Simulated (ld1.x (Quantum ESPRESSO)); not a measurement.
Al (Z = 13) RRKJ: all-electron and pseudo phase curves

* Element: aluminium (Al)
* Generator: ld1.x (Quantum ESPRESSO) 7.5
* Type: norm-conserving RRKJ (Kleinman–Bylander form)
* Functional: PBE
* Relativity: scalar-relativistic
* Frozen core: [Ne]
* Valence charge: 3
* Reference configuration: 3s1 3p2
* Partial waves: 3s (bound): rc 2.05 bohr; 3p (bound): rc 2.70 bohr; 3d channel at -0.1 Ry: rc 2.85 bohr
* Local potential: all-electron potential smoothed inside 1.55 bohr (lloc = -1)
* Core correction: none
* rho0: 0.01

The phase is arctan(r·u′/u) with u = r·R(r), unwrapped; energies in Ry, scanned from -3 to 5 Ry. A pole is an energy at which the radial function vanishes at the test radius. The pseudo phase is shifted by a multiple of π to meet the all-electron one at the reference energy, and phase errors are pseudo minus all-electron; the curves can meet again beyond the range given. Levels narrower than the energy grid can be missing from the lists of poles.

| channel | radius (bohr) | reference energy (Ry) | poles, all-electron | poles, pseudo | unbroken range about the reference energy with phases within 0.05 rad | phase error 1 Ry above the reference energy (rad) |
| --- | --- | --- | --- | --- | --- | --- |
| s | 3.09 | -0.63 | -0.01, 4.76 | -0.12, 0.17 | below -0.1 | -3.103 |
| p | 3.09 | -0.25 | 0.68 | 0.66, 4.22 | below 1.8 | -0.005 |
| d | 3.09 | -0.10 | 1.51 | 1.56 | below 2.3 | +0.010 |

Note: ghost states, extra bound levels that the all-electron valence spectrum of the same l lacks: d at -6311.7 eV, s at -0.66 eV. A true bound ghost makes a file unfit for plane-wave use.

Phases in the p channel:

| E (Ry) | all-electron | pseudo |
| --- | --- | --- |
| -3.00 | 1.366 | 1.366 |
| -2.76 | 1.355 | 1.355 |
| -2.52 | 1.343 | 1.342 |
| -2.28 | 1.327 | 1.327 |
| -2.04 | 1.308 | 1.308 |
| -1.80 | 1.284 | 1.284 |
| -1.56 | 1.252 | 1.251 |
| -1.32 | 1.207 | 1.206 |
| -1.08 | 1.137 | 1.137 |
| -0.84 | 1.016 | 1.015 |
| -0.60 | 0.755 | 0.754 |
| -0.36 | 0.059 | 0.058 |
| -0.12 | -0.881 | -0.881 |
| 0.12 | -1.281 | -1.283 |
| 0.36 | -1.451 | -1.454 |
| 0.60 | -1.547 | -1.551 |
| 0.84 | -1.614 | -1.619 |
| 1.08 | -1.669 | -1.677 |
| 1.32 | -1.721 | -1.736 |
| 1.56 | -1.780 | -1.805 |
| 1.80 | -1.853 | -1.903 |
| 2.04 | -1.963 | -2.076 |
| 2.28 | -2.157 | -2.480 |
| 2.52 | -2.579 | -3.419 |
| 2.76 | -3.396 | -4.115 |
| 3.00 | -4.021 | -4.380 |
| 3.24 | -4.296 | -4.506 |
| 3.48 | -4.433 | -4.582 |
| 3.72 | -4.513 | -4.634 |
| 3.96 | -4.567 | -4.674 |
| 4.20 | -4.606 | -4.709 |
| 4.44 | -4.637 | -4.742 |
| 4.68 | -4.662 | -4.776 |
| 4.92 | -4.683 | -4.816 |

Timing: the calculation behind this needed 1.7 s on one thread (processor not recorded).
